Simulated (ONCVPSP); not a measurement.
# PBE ONCV dataset for Ir (Z = 77), scalar-relativistic all-electron reference.

Input for ONCVPSP 4.0.1:

```
# ATOM AND REFERENCE CONFIGURATION
# atsym  z   nc   nv     iexc    psfile
  Ir 77.00   10    3        4      upf
#
#   n    l    f
    1    0    2.00
    2    0    2.00
    2    1    6.00
    3    0    2.00
    3    1    6.00
    3    2   10.00
    4    0    2.00
    4    1    6.00
    4    2   10.00
    4    3   14.00
    5    0    2.00
    5    1    6.00
    5    2    7.00
#
# PSEUDOPOTENTIAL AND OPTIMIZATION
# lmax
    3
#
#   l,   rc,      ep,       ncon, nbas, qcut
    0    1.25    0.00    5    9   11.90
    1    1.95    0.00    5    9    5.60
    2    1.85    0.00    4    9    6.80
    3    2.00    0.02    5   10    4.80
#
# LOCAL POTENTIAL
# lloc, lpopt,  rc(5),   dvloc0
    4    5    1.10    3.00
#
# VANDERBILT-KLEINMAN-BYLANDER PROJECTORs
# l, nproj, debl
    0    2    3.50
    1    1    1.90
    2    2    3.70
    3    1    3.30
#
# MODEL CORE CHARGE
# icmod, fcfact, rcfact
    3    5.25    1.60
#
# LOG DERIVATIVE ANALYSIS
# epsh1, epsh2, depsh
   -6.00    5.00    0.04
#
# OUTPUT GRID
# rlmax, drl
    6.00    0.01
#
# TEST CONFIGURATIONS
# ncnf
    4
# nvcnf
#   n    l    f
    4
    5    0    2.00
    5    1    6.00
    5    2    7.00
    6    0    2.00
#
    4
    5    0    2.00
    5    1    6.00
    5    2    7.00
    6    0    1.00
#
    3
    5    0    2.00
    5    1    6.00
    5    2    6.00
#
    4
    5    0    2.00
    5    1    6.00
    5    2    7.00
    6    0    1.50
#
```

Command:

```bash
oncvpsp.x < Ir.dat > Ir.out
```

The program printed (shortened: citation, most of the input echo, consistency checks and plot data are left out):

```
ONCVPSP  (Optimized Norm-Conservinng Vanderbilt PSeudopotential)
scalar-relativistic version 4.0.1

#   n    l    f        energy (Ha)
    1    0    2.00    -2.7987020E+03
    2    0    2.00    -4.9011425E+02
    2    1    6.00    -4.2581017E+02
    3    0    2.00    -1.1513187E+02
    3    1    6.00    -9.6332632E+01
    3    2   10.00    -7.5658962E+01
    4    0    2.00    -2.5072791E+01
    4    1    6.00    -1.8908483E+01
    4    2   10.00    -1.1342675E+01
    4    3   14.00    -2.9344968E+00
    5    0    2.00    -4.2507957E+00
    5    1    6.00    -2.6615352E+00
    5    2    7.00    -8.9701874E-01

Reference configufation results
  iterations    23
  all-electron total energy (Ha)   -1.78265445D+04

Begin loop to  construct optimized pseudo wave functions
and semi-local pseudopoentials for all angular momenta

WARNING wellstate: negative energy specified for n= 6 l=  0
WARNING scattering state with energy  0.25000000
WARNING will be used for the first projector

   Wellstate for l =  0  n =  7
     eigenvalue =   0.2500
     asymptotic potential =   0.7500
     half-point radius =  3.3873

Calculating optimized projector #   1

 for l=   0

    Fraction of norm inside rc  0.820266
    Optimizing pswf for qcut=  11.90 a_B^-1,  ecut=  70.75 Ha
    Residual kinetic energy error=  5.26D-07 Ha
 ERROR pspot:  first pseudo wave function has node,          program will stop
 ERROR pspot: try changing psp parameters for this l
```

The run stopped because the optimised pseudo-wave of the first projector has a node, so the radial equation cannot be inverted for a potential.

The run took about 0.19 s on one core of a shared server CPU.
